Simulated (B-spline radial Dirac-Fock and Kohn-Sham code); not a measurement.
**EELS cross sections of the Fl P1 (6s) edge**

System: neutral flerovium in the configuration [Rn] 5f14 6d10 7s2 7p2 (predicted ground configuration). The computed values come from a radial atomic solver: the first Born approximation with generalised oscillator strengths from a Dirac-Hartree-Slater potential (longitudinal and transverse terms; continuum final states only, so no white lines or fine structure). The edge is taken at 169.7 eV (orbital energy of the model).

Input file task.json (cfg lists n, l and occupation; rrms is the nuclear radius in fm):

```json
{"items": [{
  "Z": 114,
  "q": 0,
  "cfg": [[1, 0, 2], [2, 0, 2], [2, 1, 6], [3, 0, 2], [3, 1, 6], [3, 2, 10], [4, 0, 2], [4, 1, 6], [4, 2, 10], [4, 3, 14], [5, 0, 2], [5, 1, 6], [5, 2, 10], [5, 3, 14], [6, 0, 2], [6, 1, 6], [6, 2, 10], [7, 0, 2], [7, 1, 2]],
  "A": 290,
  "rrms": 6.1036,
  "do": "eels",
  "beams": [[60, 10], [60, 50], [60, 100], [80, 5], [80, 20], [80, 50], [100, 5], [100, 10], [100, 20], [100, 50], [120, 10], [120, 100], [200, 5], [300, 20]]
}]}
```

Launch: `python xray2_run.py task.json out`

Generalised oscillator strength df/dE of the whole subshell in 10⁻³ per eV, against momentum transfer:

| q (1/a₀) | 1 eV above | 6 eV above | 40 eV above | 150 eV above |
| --- | --- | --- | --- | --- |
| 0.0400 | 2.84 | 2.39 | 1.46 | 0.538 |
| 0.0527 | 2.84 | 2.40 | 1.46 | 0.538 |
| 0.0695 | 2.85 | 2.40 | 1.47 | 0.539 |
| 0.0916 | 2.86 | 2.41 | 1.47 | 0.540 |
| 0.121 | 2.87 | 2.43 | 1.48 | 0.541 |
| 0.159 | 2.90 | 2.46 | 1.50 | 0.544 |
| 0.210 | 2.95 | 2.51 | 1.53 | 0.549 |
| 0.277 | 3.04 | 2.61 | 1.58 | 0.558 |
| 0.365 | 3.19 | 2.77 | 1.67 | 0.574 |
| 0.481 | 3.44 | 3.05 | 1.83 | 0.602 |
| 0.634 | 3.86 | 3.52 | 2.12 | 0.654 |
| 0.836 | 4.53 | 4.29 | 2.65 | 0.753 |
| 1.10 | 5.54 | 5.49 | 3.64 | 0.950 |
| 1.45 | 6.78 | 7.08 | 5.37 | 1.36 |
| 1.91 | 7.59 | 8.40 | 7.84 | 2.26 |
| 2.52 | 6.56 | 7.72 | 9.52 | 3.99 |
| 3.33 | 3.25 | 4.11 | 7.16 | 5.76 |
| 4.39 | 0.499 | 0.695 | 2.12 | 3.97 |
| 5.78 | 0.0118 | 0.0146 | 0.258 | 0.791 |
| 7.62 | 0.00342 | 0.00730 | 0.0594 | 0.274 |
| 10.0 | 0.00633 | 0.00753 | 0.0102 | 0.0115 |
| 13.2 | 0.000557 | 0.00116 | 0.00587 | 0.0225 |
| 17.5 | 2.05e-05 | 2.76e-05 | 0.000131 | 0.00188 |
| 23.0 | 7.26e-05 | 8.87e-05 | 0.000125 | 0.000245 |
| 30.3 | 3.24e-06 | 7.97e-06 | 4.08e-05 | 9.40e-05 |
| 40.0 | 1.18e-06 | 1.24e-06 | 1.62e-06 | 2.40e-06 |

As q goes to zero the values tend to the optical oscillator strength. At 150 eV above the edge the largest value on this grid is at q = 3.33 per a₀; a free electron at rest would take up the loss of 320 eV at q = 4.85 per a₀, where the Bethe ridge forms once the loss is well above the edge energy.
